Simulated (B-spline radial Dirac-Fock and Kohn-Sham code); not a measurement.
The computed values come from an atomic code on a B-spline grid: Dirac-Fock ΔSCF + Breit + QED. Correlation energy is missing from these numbers.

**Question.** Identify the element and charge state from the binding energies below (tabulated ground configuration; the least bound level is included).

```
level  binding energy (eV)
   L1              26937.1
   L3              21876.8
   M2               9192.8
   M3               8160.8
   M5               7405.1
   N1               4654.7
 N2,3               4267.1
```

**Answer.** Pu⁶²⁺: Z = 94 with 32 electrons, [Ar] 3d10 4s2 4p2.

**Question.** An atom or ion in its tabulated ground configuration has these computed binding energies (the last is its least bound level). Which is it?

```csv
level,binding energy (eV)
1s,132206.7
2s,28448.8
3s,10061.1
3p3/2,8528.3
3d3/2,7959.7
4s,4878.4
4p,4450.9
```

**Answer.** Cm⁶³⁺: Z = 96 with 33 electrons, [Ar] 3d10 4s2 4p3. The hydrogen-like estimate √(E/Ry) = 98.6 for the K level lies 2.6 above Z (screening lowers it, relativity raises it); the outermost level, at 4450.9 eV, points to the charge.

**Question.** An atom or ion in its tabulated ground configuration has these computed binding energies (the last is its least bound level). Which is it?

```csv
level,binding energy (eV)
L3,21279.0
M3,6149.2
N1,2741.8
N2,2546.6
N4,1879.7
O3,1020.4
"O4,5",883.6
```

**Answer.** Es³⁰⁺: Z = 99 with 69 electrons, [Xe] 4f14 5d1.

**Question.** Identify the element and charge state from the binding energies below (tabulated ground configuration; the least bound level is included).

```
level  binding energy (eV)
   1s             158021.9
   2s              35050.2
2p1/2              34083.2
   3s              12619.0
3p3/2              10497.6
3d3/2               9878.6
   4p               5630.9
```

**Answer.** Lr⁷²⁺: Z = 103 with 31 electrons, [Ar] 3d10 4s2 4p1. The hydrogen-like estimate √(E/Ry) = 107.8 for the K level lies 4.8 above Z (screening lowers it, relativity raises it); the outermost level, at 5630.9 eV, points to the charge.
